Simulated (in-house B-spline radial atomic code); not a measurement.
Ionisation energies along the 81-electron series, configuration [Xe] 4f14 5d10 5f1 6s2, as differences of self-consistent energies. Dirac energy differences include first-order Breit, QED and recoil terms. NIST's values go from ground level to ground level; the uncertainty of those that are theory runs from under 0.1 % in few-electron ions to several per cent in heavy many-electron ones. Computed with a radial B-spline atomic code at the basis-set limit: Dirac-Hartree-Fock, average of the configuration, finite nuclei.

For ions that NIST doesn't list, the configuration is carried over from the isoelectronic series.

```csv
ion,configuration after,ionisation energy (eV),IE/(q+1)² (eV),-ε less Coulomb ΔSCF (eV),Breit and QED recoil part (eV),tabulated value (eV),computed minus tabulated (eV)
Cm15+,[Xe] 4f14 5d10 6s2,261.4,1.0211,-,0.14084,272,-10.6
Bk16+,[Xe] 4f14 5d10 6s2,?,?,?,?,?,?
Cf17+,[Xe] 4f14 5d10 6s2,?,?,?,?,?,?
Es18+,[Xe] 4f14 5d10 6s2,354.1,0.98087,-,0.14952,367,-12.9
Fm19+,[Xe] 4f14 5d10 6s2,387.4,0.96855,-,0.1507,402,-14.6
Md20+,[Xe] 4f14 5d10 6s2,421.9,0.95677,-,0.15102,438,-16.1
No21+,[Xe] 4f14 5d10 6s2,457.6,0.94552,-,0.15046,475,-17.4
Lr22+,[Xe] 4f14 5d10 5f1 6s1,503.4,0.95155,-,-0.94484,510,-6.6
Rf23+,[Xe] 4f14 5d10 5f1 6s1,538.3,0.93451,-,-1.0199,-,-
Db24+,[Xe] 4f14 5d10 5f1 6s1,574.3,0.91889,-,-1.0987,-,-
Sg25+,[Xe] 4f14 5d10 5f1 6s1,611.5,0.90454,-,-1.1814,-,-
Bh26+,[Xe] 4f14 5d10 5f1 6s1,649.8,0.89133,0.39004,-1.2681,-,-
Hs27+,[Xe] 4f14 5d10 5f1 6s1,?,?,?,?,-,-
Mt28+,[Xe] 4f14 5d10 5f1 6s1,729.9,0.86787,0.40096,-1.4536,-,-
Ds29+,[Xe] 4f14 5d10 5f1 6s1,771.7,0.85745,0.40682,-1.5525,-,-
```

Fill in the row of Bk16+.

ionisation energy (eV): 291.1; IE/(q+1)² (eV): 1.0072; Breit and QED recoil part (eV): 0.14459; tabulated value (eV): 303; computed minus tabulated (eV): -11.9.

Fill in the row of Cf17+.

ionisation energy (eV): 322.0; IE/(q+1)² (eV): 0.99375; Breit and QED recoil part (eV): 0.14748; tabulated value (eV): 334; computed minus tabulated (eV): -12.0.

Fill in the row of Hs27+.

ionisation energy (eV): 689.2; IE/(q+1)² (eV): 0.87914; -ε less Coulomb ΔSCF (eV): 0.39539; Breit and QED recoil part (eV): -1.359.

Where a p, d or f electron is removed, the computed value is a mean over both j, so it misses the tabulated one by a part of the spin-orbit splitting; averaging over terms and missing correlation add to the gap, relatively most at low charge.

Timing: 30 timed runs behind this needed 0.86 to 2.1 s of wall time each (median 1.4 s), on one thread (processor not recorded).
